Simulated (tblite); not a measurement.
Compound: C2H9NOSi2.
Z-matrix (Å and degrees, GFN2-xTB geometry), rows numbered from 1:
```
C 
O   1  1.4180
C   2  1.4181  1  113.73
Si  3  1.9089  2  113.00  1   -73.82
N   4  1.7345  3  104.34  2    43.13
Si  5  1.7343  4  125.61  3   -23.22
H   1  1.1000  2  109.16  3   -51.56
H   1  1.0919  2  104.81  3  -165.98
H   3  1.0919  2  104.86  1   165.33
H   3  1.1001  2  109.25  1    50.88
H   4  1.4675  3  110.29  2   -76.57
H   4  1.4666  3  110.50  2   159.13
H   5  1.0074  4  116.25  3   172.96
H   6  1.4676  1  109.99  2    77.41
H   6  1.4666  1  110.67  2  -158.39
```

Computed with GFN2-xTB (tblite): harmonic, unscaled wavenumbers at the GFN2-xTB geometry, gas phase. The method is semi-empirical: single wavenumbers can be off by several per cent or more. Modes of hydrogen on silicon can be 10 to 20 % off. One conformer, not necessarily the lowest.

Harmonic wavenumbers (cm⁻¹): 79.3, 81.6, 250.1, 256.9, 314.9, 420.5, 439.9, 487.6, 534.2, 561.6, 565.5, 646.5, 650.3, 680.3, 732.1, 765.0, 773.6, 788.4, 796.5, 839.9, 960.3, 962.2, 1098.6, 1173.3, 1189.4, 1276.5, 1291.4, 1301.4, 1459.9, 1464.7, 2207.5, 2218.2, 2231.5, 2234.8, 2847.3, 2848.9, 2965.3, 2965.3, 3462.5.

A = 3066, B = 2384, C = 1447 MHz; mass 119.022 u (most abundant isotopes); point group Cs, symmetry number 1.

**Question.** Zero-point energy?

**Answer.** ½Σν̃ = 23412 cm⁻¹ = 280.07 kJ/mol.

**Question.** Give the ideal-gas entropy at 298.15 K and 1 bar in the rigid-rotor, harmonic-oscillator model (classical rotation).

**Answer.** Translation 168.46, rotation 116.36, vibration 81.31: S = 366.1 J/(mol K).

**Question.** And Cp and H(298.15 K) − H(0)?

**Answer.** Cp = 140.34 J/(mol K), of which vibrations give 107.08 (their classical limit is 39 R = 324.3); H(298.15 K) − H(0) = 23.99 kJ/mol without the zero-point energy, 14.07 from vibrations.

**Question.** How do the functions run with temperature in this model?

**Answer.** 
| T (K) | S (J/(mol K)) | Cp (J/(mol K)) | H − H(0) (kJ/mol) | G − H(0) (kJ/mol) | ln q(vib) |
| --- | --- | --- | --- | --- | --- |
| 150 | 293.7 | 77.1 | 7.82 | -36.23 | 1.54 |
| 250 | 343.2 | 120.6 | 17.70 | -68.10 | 3.21 |
| 400 | 412.6 | 176.0 | 40.17 | -124.86 | 6.11 |
| 600 | 494.0 | 225.2 | 80.66 | -215.73 | 10.19 |
| 900 | 594.6 | 270.2 | 155.57 | -379.58 | 16.05 |

q(vib) and H(0) count from the zero-point level.

**Question.** Blend soft modes into free rotors: weight 1/[1 + (100 cm⁻¹/ν̃)⁴] for the oscillator and the rest for a rotor with moment μB/(μ + B), μ = h/(8π²ν), B = 10⁻⁴⁴ kg m². What vibrational entropy results?

**Answer.** 76.63 J/(mol K) in place of 81.31, which changes −T·S at 298.15 K by +1.39 kJ/mol.

Hindered rotation and anharmonicity are outside this model. Other conformers, if any are populated, would add a mixing term that is left out.

Cost: the GFN2-xTB harmonic vibrations run behind this (15 atoms in its input) took 0.78 s of wall time on one thread of Arm Neoverse N1, with a peak memory of 0.18 GiB. The host was shared, so the time is rough.
